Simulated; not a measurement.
`C=NB(F)F`, relaxed with RKS PBE-D4/def2-SVP in the Gaussian-basis code of the program from a rough embedded geometry. The force threshold is 0.03 eV/Å; the program also tests the step.

Charge 0, multiplicity 1.

Start:

```xyz
7

C    -0.745    0.977    0.234
N     0.463    0.591    0.084
B     0.784   -0.853   -0.212
F    -0.198   -1.864   -0.293
F     2.182   -1.287   -0.286
H    -1.584    0.368    0.075
H    -0.903    2.068    0.397
```

```
         step  energy (eV)  largest force (eV/Å)  largest move (Å)
            1   -8656.1252                 3.021             0.000
            2   -8656.1406                 2.949             0.195
            3   -8656.5090                 2.054             0.112
            4   -8656.6127                 2.691             0.200
            5   -8656.7957                 0.709             0.199
            6   -8656.8320                 0.446             0.200
            7   -8656.8672                 0.332             0.070
            8   -8656.9328                 0.367             0.195
            9   -8656.9808                 0.318             0.144
10 (rejected)   -8656.9740                 1.092             0.195
           11   -8657.0083                 0.172             0.098
           12   -8657.0225                 0.656             0.098
           13   -8657.0280                 0.256             0.104
           14   -8657.0318                 0.182             0.028
           15   -8657.0338                 0.044             0.027
           16   -8657.0338                 0.008             0.010
```

End:

```xyz
7

C    -0.749    1.058    0.093
N     0.148    0.203    0.319
B     0.758   -1.009   -0.044
F     0.379   -2.162    0.521
F     1.805   -1.028   -0.878
H    -1.485    0.973   -0.744
H    -0.854    1.964    0.733
```

Run time 20 s (2 threads of an Arm Neoverse V2 on a shared host); peak host memory 0.14 GiB.
